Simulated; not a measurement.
Trial structure: C2H6Cl2Si (intended: SMILES [SiH3][C@@H](Cl)CCl), positions of Cl3 and C4 exchanged.

```xyz
11

Si     1.4924    -0.1275     0.2376
C     -0.2619     0.5284     0.2979
Cl    -1.2178    -0.4315    -0.4114
C     -0.2917     2.1364    -0.4744
Cl    -2.9111     0.0893    -0.2017
H      1.5479    -1.4395     0.8992
H      1.9166    -0.2665    -1.1635
H      2.3892     0.8082     0.9319
H     -0.5570     0.6328     1.3634
H     -1.1212    -1.4517     0.0181
H     -0.9854    -0.4783    -1.4970
```
Charge 0, spin multiplicity 1.

Task: Does this structure survive relaxation with PBE0/def2-TZVP, restricted, and what comes out?

Result: After 61 energy evaluations the energy has fallen by 493.9 kcal/mol and it ends as a complex of C2H4Si + ClH + ClH (closest contact Cl3···H10 2.5 Å), SMILES C#C[SiH3].Cl.Cl. Against the start: No longer counted as bonds: Si1–C2 (1.87 → 3.03 Å), C2–Cl3 (1.53 → 3.75 Å), Cl3–Cl5 (1.78 → 3.74 Å), Cl3–H10 (1.11 → 2.45 Å). Newly counted as bonds: Si1–C4 (2.97 → 1.82 Å), Cl5–H10 (2.37 → 1.29 Å). The end point (C1, close to Cs): not proven a minimum (small imaginary modes left: 15i cm⁻¹).

Final geometry:
```xyz
11

Si     2.4674     0.4032     0.2416
C     -0.3817     0.9585     1.1112
Cl    -1.2529    -1.5005    -1.5884
C      0.7507     0.7337     0.7608
Cl    -3.9977     0.0574     0.4175
H      2.7790    -1.0307     0.4589
H      2.6173     0.7313    -1.1972
H      3.3926     1.2412     1.0427
H     -1.3872     1.1509     1.4142
H     -3.0656    -0.4890    -0.2837
H     -1.9219    -2.2560    -2.3775
```

Another start of this set ends 43.2 kcal/mol lower at this level (the intended structure, SMILES [SiH3][C@@H](Cl)CCl; C1). Distances between the pieces and their soft modes are only loosely converged. Bonds are judged by distance (1.2 times the sum of covalent radii, 1.32 for bridging hydrogen, 1.5 where pieces are held stiffly; atoms across a flat four-ring of two O, N, S or halogen bridges, and doubly bridged s-block atoms, are not joined).
